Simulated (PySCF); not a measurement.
A series of related molecules.

All values: PBE0/pcSseg-1 (PySCF) at GFN2-xTB geometries, gas phase, one conformer each.

Question: Rank by the highest IAO charge on any atom, lowest value first.
A. `CC[C@@H](F)C1COC1`
B. `CC/C(F)=C1\CO[SiH2]C1`
C. `FC(C[SiH3])=C1COC1`
D. `C[SiH2]C(F)=C1COC1`

Answer: A (+0.186 e), C (+0.615 e), D (+0.757 e), B (+1.012 e).

Question: Rank by HOMO energy, highest first.
A. `CC[C@@H](F)C1COC1`
B. `C[SiH2]C(F)=C1COC1`
C. `C1OCC1=C(F)C[SiH3]`

Answer: C (-6.69 eV), B (-6.95 eV), A (-7.25 eV).

Question: Rank by HOMO–LUMO gap, highest first.
A. `CC[C@@H](F)C1COC1`
B. `C[SiH2]C(F)=C1COC1`
C. `FC(C[SiH3])=C1COC1`

Answer: A (8.63 eV), C (6.86 eV), B (6.53 eV).

All values together:

| SMILES | formula | μ (D) | HOMO (eV) | LUMO (eV) | lowest IAO charge (e) | highest IAO charge (e) | lowest Hirshfeld charge (e) | highest Hirshfeld charge (e) |
| --- | --- | --- | --- | --- | --- | --- | --- | --- |
| CC[C@@H](F)C1COC1 | C6H11FO | 1.99 | -7.25 | 1.38 | -0.426 (O) | +0.186 (C) | -0.180 (O) | +0.066 (C) |
| FC(C[SiH3])=C1COC1 | C5H9FOSi | 2.12 | -6.69 | 0.17 | -0.554 (C) | +0.615 (Si) | -0.173 (O) | +0.322 (Si) |
| CC/C(F)=C1\CO[SiH2]C1 | C6H11FOSi | 0.94 | -6.71 | 0.26 | -0.651 (O) | +1.012 (Si) | -0.240 (O) | +0.415 (Si) |
| C[SiH2]C(F)=C1COC1 | C5H9FOSi | 1.96 | -6.95 | -0.42 | -0.715 (C) | +0.757 (Si) | -0.210 (C) | +0.349 (Si) |

Conformers: `[CH3:1][CH2:2][C@@H:3]([F:4])[CH:5]1[CH2:6][O:7][CH2:8]1` with C1–C2–C3–F4 65°, C2–C3–C5–C6 172°; `[F:1][C:2]([CH2:3][SiH3:4])=[C:5]1[CH2:6][O:7][CH2:8]1` with F1–C2–C3–Si4 -71°; `[CH3:1][CH2:2]/[C:3]([F:4])=[C:5]1\[CH2:6][O:7][SiH2:8][CH2:9]1` with C1–C2–C3–F4 86°; `[CH3:1][SiH2:2][C:3]([F:4])=[C:5]1[CH2:6][O:7][CH2:8]1` with C1–Si2–C3–F4 96°.

Timing: 4 timed runs behind this (PBE0/pcSseg-1 NMR shielding; inputs of 17 to 20 atoms) needed 53 to 78 s of wall time each, on one thread of Arm Neoverse N1. The hosts were shared with other jobs.
